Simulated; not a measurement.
Input:

Input:
```yaml
crystal:
  periodic: [false, false, false]
  atoms:
    - {symbol: Ge, position_ang: [-0.00000000, -0.00000000, -1.59327959]}
    - {symbol: I, position_ang: [0.00000000, 0.00000000, 0.96198013]}
basis:
  gaussian:
    orbitals: def2-TZVPD
hamiltonian:
  xc: {name: BLYP}
magnetization: {spin_polarized: true, initial_magnetization: 1}
output: {forces: true}
```

Q: Predict the final energy.

A: -2374.72810 Eh (BLYP/def2-TZVPD). The basis has 113 functions.
